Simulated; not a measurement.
**What a proton shuttle does**

CH₅NOSi ([NH][C]([OH])[SiH3]) → CH₅NOSi ([NH2][C]([O])[SiH3]) (links in brackets), a 1,3-hydrogen shift, has a barrier of 34.14 kcal/mol above its start structure and a step energy of -9.06 kcal/mol. One HF is now added to the ring of the saddle, taking the hydrogen and handing on one of its own. Gas-phase electronic energies, without zero-point energy, by CCSD(T) at an estimated basis limit (MP2 extrapolated from triple and quadruple zeta, plus CCSD(T) − MP2 in triple zeta); the program, def2-TZVPP and QZVPP, frozen cores, on PBE0-D4/def2-TZVP structures. Extrapolation: Hartree–Fock as exp(−7.88 √X), correlation as X^−2.97. Each barrier counts from its own start structure, which holds all the molecules, is reached by relaxing down from the saddle and may not be the deepest complex; no counterpoise correction.

Task: What are the barrier and the step energy with the shuttle? (Judge from chemistry; the value comes from the calculation.)

Result: By the calculation: Barrier 5.11 kcal/mol, 29.03 kcal/mol lower than without; step energy -8.80 kcal/mol, both from the start structure. Counted from all the molecules apart, the saddle lies at -8.46 kcal/mol with the shuttle and at 34.14 kcal/mol without; the shuttle binds to the reactant by 13.57 kcal/mol. At the saddle the angle at each passing proton is O–H···N 104° without the shuttle, against O–H···F 154° and F–H···N 150° with it. Bringing in the extra molecule costs entropy, which these electronic energies leave out.

No T1 diagnostic of these runs exceeds 0.019.

For scale, one of the runs: CCSD(T)/def2-TZVPP, 250 basis functions, launched by `dft run in.yaml --threads 8 --pin off --events-out ev --progress --plain --max-ram 19148MiB`. Time: 110 s of wall clock on 8 CPU threads of an Arm Neoverse V1; the host was shared. Peak host memory: 5.6 GiB.
